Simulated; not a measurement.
Results of a calculation; reference values are marked as such.
Co IV, configuration [Ar] 3d6.

Code: a radial shooting solver on a logarithmic mesh with Libxc functionals. Model: Dirac Kohn-Sham, AM05, spin-unpolarised, spherical densities, point nucleus; open shells fill j = l - 1/2 first.

Energy parts (eV):
total: -37788.940
kinetic: 38346.372
electron-nucleus: -89761.248
Hartree: 15152.355
exchange-correlation: -1526.419

Orbitals (lengths in bohr, moments of r in powers of bohr):
orbital	occ.	eigenvalue (eV)	<r^4>	<r>
1s1/2	2	-7615.247	0.00004661	0.05626
2s1/2	2	-936.0923	0.01040	0.2557
2p1/2	2	-817.8465	0.007630	0.2230
2p3/2	4	-803.0670	0.007995	0.2262
3s1/2	2	-140.1573	0.7512	0.7695
3p1/2	2	-104.7197	0.9789	0.8000
3p3/2	4	-102.8235	1.024	0.8091
3d3/2	4	-45.2360	2.783	0.9361
3d5/2	2	-45.0142	2.827	0.9399

The highest occupied level is 3d5/2 at -45.014 eV. Summed over all electrons, <r^2> = 13.14 bohr^2, which gives a Langevin (diamagnetic) susceptibility term of -10.4 x 10^-6 cm^3/mol. The density falls to 0.001 e/bohr^3 at r = 2.71 bohr.

Run time: the run behind this needed 0.1 s of wall time on one thread (processor not recorded).
